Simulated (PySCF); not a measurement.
**NMR parameters of Cu(IH)Ph**

Cu(IH)Ph, C9H9CuN2.

Bonds: Cu1-C2, Cu1-C11, C2-N3, C2-N6, N3-C4, C4-C5, C5-N6, C11-C12, C11-C16, C12-C13, C13-C14, C14-C15, C15-C16. N3 carries H7; C4 carries H8; C5 carries H9; N6 carries H10; C12 carries H17; C13 carries H18; C14 carries H19; C15 carries H20; C16 carries H21.

GIAO calculations in PySCF 2.14.0 with density-fitted response routines on the PBE0-D3(BJ)/def2-SVP structure: isolated species, non-relativistic, equivalent atoms averaged; basis pcSseg-1 (pcSseg-2 on Cu).

Problem. Give the isotropic shieldings (ppm) with B3LYP, PBE, PBE0.

Solution. 
```csv
atoms,environment,B3LYP,PBE,PBE0
Cu1,Cu bonded to 2 C,860,630,913
N3/N6,"nitrogen bonded to 2 C, H",58.6,63.0,63.8
C2,"carbon bonded to Cu, 2 N",-7.7,6.0,-0.2
C11,"carbon bonded to 2 C, Cu",12.1,18.3,19.6
C12/C16,"carbon bonded to 2 C, H",33.1,37.2,38.8
C13/C15,"carbon bonded to 2 C, H",47.6,51.3,53.4
C14,"carbon bonded to 2 C, H",49.5,52.6,55.1
C4/C5,"carbon bonded to C, N, H",58.7,63.2,64.1
H7/H10,hydrogen on a nitrogen bonded to 2 C,22.85,22.82,22.62
H17/H21,hydrogen on a carbon bonded to 2 C,23.91,23.67,23.64
H18/H20,hydrogen on a carbon bonded to 2 C,24.46,24.24,24.20
H19,hydrogen on a carbon bonded to 2 C,24.48,24.25,24.22
H8/H9,"hydrogen on a carbon bonded to C, N",24.51,24.43,24.28
HOMO–LUMO gap (eV),–,4.69,2.99,5.07
```

Problem. And the chemical shifts, against references computed in the same way?

Solution. 
```json
{"atoms": "N3/N6", "nucleus, reference": "15N, NH3", "B3LYP": "205.0", "PBE": "202.0", "PBE0": "201.9"}
{"atoms": "C2", "nucleus, reference": "13C, TMS", "B3LYP": "186.9", "PBE": "174.0", "PBE0": "184.6"}
{"atoms": "C11", "nucleus, reference": "13C, TMS", "B3LYP": "167.1", "PBE": "161.7", "PBE0": "164.8"}
{"atoms": "C12/C16", "nucleus, reference": "13C, TMS", "B3LYP": "146.1", "PBE": "142.8", "PBE0": "145.6"}
{"atoms": "C13/C15", "nucleus, reference": "13C, TMS", "B3LYP": "131.6", "PBE": "128.8", "PBE0": "131.1"}
{"atoms": "C14", "nucleus, reference": "13C, TMS", "B3LYP": "129.7", "PBE": "127.4", "PBE0": "129.3"}
{"atoms": "C4/C5", "nucleus, reference": "13C, TMS", "B3LYP": "120.5", "PBE": "116.9", "PBE0": "120.3"}
{"atoms": "H7/H10", "nucleus, reference": "1H, TMS", "B3LYP": "8.53", "PBE": "8.37", "PBE0": "8.65"}
{"atoms": "H17/H21", "nucleus, reference": "1H, TMS", "B3LYP": "7.47", "PBE": "7.53", "PBE0": "7.62"}
{"atoms": "H18/H20", "nucleus, reference": "1H, TMS", "B3LYP": "6.92", "PBE": "6.96", "PBE0": "7.07"}
{"atoms": "H19", "nucleus, reference": "1H, TMS", "B3LYP": "6.90", "PBE": "6.95", "PBE0": "7.04"}
{"atoms": "H8/H9", "nucleus, reference": "1H, TMS", "B3LYP": "6.88", "PBE": "6.77", "PBE0": "6.99"}
```

Problem. Which part of the shielding of Cu1 depends on the functional?

Solution. Diamagnetic: B3LYP 2409, PBE 2408, PBE0 2409 ppm; paramagnetic: B3LYP -1549, PBE -1778, PBE0 -1496 ppm. The diamagnetic part, set mainly by inner electrons, hardly moves; the paramagnetic part goes with low-lying magnetically allowed excitations and carries the spread.

Experimental scales use liquid or dissolved standards, which lie at an offset from isolated NH3 (liquid NH3: subtract about 20 ppm). Unscaled 15N shifts of sp2 nitrogen come out 20 to 40 ppm too high even then.

Wall time of the runs with 21 atoms in the input: B3LYP/pcSseg-1 Cu:pcSseg-2 NMR shielding, 4.1 min; PBE0/pcSseg-1 Cu:pcSseg-2 NMR shielding, 5.5 min; PBE/pcSseg-1 Cu:pcSseg-2 NMR shielding, 13 min. They ran on one thread of Intel Xeon at 2.5 GHz. This isn't a like-for-like benchmark. The hosts were shared with other jobs, which can slow a run.
